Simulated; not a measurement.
Relative stability

The two ends of one reaction step of C2H7GaO, closed shell (PBE0-D4/def2-TZVP).

A:

Ga1  (-1.251, -1.038, 2.308)
C2  (1.903, -0.217, -0.556)
O3  (-1.510, 0.563, 0.687)
C4  (-1.339, 0.773, -0.490)
H5  (1.344, -0.523, 0.329)
H6  (-2.924, -0.968, 2.367)
H7  (1.830, 0.864, -0.687)
H8  (1.511, -0.723, -1.439)
H9  (2.951, -0.488, -0.427)
H10  (-1.264, -0.046, -1.222)
H11  (-1.252, 1.802, -0.871)
(Å)

B:

Ga1  (-0.179, -0.282, 1.284)
C2  (1.638, -0.339, 0.547)
O3  (-1.509, 0.154, 0.169)
C4  (-1.334, 0.455, -1.187)
H5  (-0.288, 0.391, -1.518)
H6  (-0.698, -0.564, 2.727)
H7  (2.375, -0.551, 1.323)
H8  (1.891, 0.613, 0.076)
H9  (1.711, -1.115, -0.220)
H10  (-1.920, -0.234, -1.805)
H11  (-1.687, 1.472, -1.397)
(Å)

Basis: def2-TZVPP; cores frozen in the correlated methods. Filled d shells of the heavier atoms are correlated. The def2 sets are not built for correlating such inner shells, so the correlated values are less sure here. B3LYP uses VWN-RPA correlation.

**Question.** Which structure is lower at CCSD(T), and by how much? (Judge from chemistry; the value comes from the calculation.)

**Answer.** By the calculation: B, by 48.97 kcal/mol (electronic energy, against the other). By their contacts, A is a complex of CH₃GaO ([CH2][O][GaH]) + CH₄ and B is C₂H₇GaO ([CH3][O][GaH][CH3]).

All methods give the same order:

```json
{"method": "SPW92", "E(B) − E(A) (kcal/mol)": "-54.34"}
{"method": "PBE-D4", "E(B) − E(A) (kcal/mol)": "-42.44"}
{"method": "BLYP-D4", "E(B) − E(A) (kcal/mol)": "-34.58"}
{"method": "r2SCAN-D4", "E(B) − E(A) (kcal/mol)": "-49.10"}
{"method": "B97M-V", "E(B) − E(A) (kcal/mol)": "-44.07"}
{"method": "PBE0-D4", "E(B) − E(A) (kcal/mol)": "-48.36"}
{"method": "B3LYP-D4", "E(B) − E(A) (kcal/mol)": "-40.34"}
{"method": "r2SCAN0-D4", "E(B) − E(A) (kcal/mol)": "-51.99"}
{"method": "BHLYP-D4", "E(B) − E(A) (kcal/mol)": "-45.61"}
{"method": "CAM-B3LYP-D4", "E(B) − E(A) (kcal/mol)": "-46.37"}
{"method": "wB97X-V", "E(B) − E(A) (kcal/mol)": "-50.24"}
{"method": "wB97M-V", "E(B) − E(A) (kcal/mol)": "-45.88"}
{"method": "B2PLYP", "E(B) − E(A) (kcal/mol)": "-45.10"}
{"method": "PBE-QIDH", "E(B) − E(A) (kcal/mol)": "-54.66"}
{"method": "RPA on PBE", "E(B) − E(A) (kcal/mol)": "-46.44"}
{"method": "HF", "E(B) − E(A) (kcal/mol)": "-40.99"}
{"method": "MP2", "E(B) − E(A) (kcal/mol)": "-54.54"}
{"method": "CCSD", "E(B) − E(A) (kcal/mol)": "-48.77"}
{"method": "CCSD(T)", "E(B) − E(A) (kcal/mol)": "-48.97"}
```

The T1 diagnostic stays at or below 0.016. The restricted Hartree–Fock reference is unstable towards an unrestricted one at one or more of these structures.

Labels in which every atom is bracketed show which atoms are joined, not bond orders.

For scale, one of the runs: CCSD(T)/def2-TZVPP, 239 basis functions, launched by `dft run in.yaml --threads 4 --pin off --events-out ev --progress --plain --max-ram 9574MiB`. The run took 4.3 min on 4 CPU threads of an Arm Neoverse N1 (shared host), with 4.7 GiB of host memory at its peak.
